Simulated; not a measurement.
The same ligand exchange along the group Mg, Zn, Cd.

Program: an electronic-structure code. Geometries: PBE0-D4/def2-TZVP. ΔE: electronic, gas phase. CCSD(T)/CBS is the MP2 limit (def2-TZVPP, def2-QZVPP) plus CCSD(T) − MP2 in def2-TZVPP, frozen cores. This one scheme is used for every species. def2 core potentials past Kr. For Cd, Mg outer-core shells are correlated without core-valence functions, which leaves a few kJ/mol of doubt a bond. Scalar relativity is left out up to krypton. One conformer a species, not always the lowest.

**Question.** Order these by ΔE at CCSD(T)/CBS, lowest first. (Best estimate.)
A. `C[CH2][Zn][F]` + HCl → `[F][Zn][Cl]` + `CC`
B. `C[CH2][Cd][F]` + HCl → `[F][Cd][Cl]` + `CC`
C. `C[CH2][Mg][F]` + HCl → `[F][Mg][Cl]` + `CC`

**Answer.** C (-225.1 kJ/mol), A (-144.3 kJ/mol), B (-130.4 kJ/mol).

Largest T1 diagnostic: 0.016, for `[F][Zn][Cl]`.

Wall-clock times of runs on species here: PBE0-D4/def2-TZVP vibrational analysis (8 runs), 1.5 s to 1.8 min each. They ran on 2 to 4 threads of AMD EPYC 9R45 or Arm Neoverse V1 (where recorded). Some shared hosts; development build.
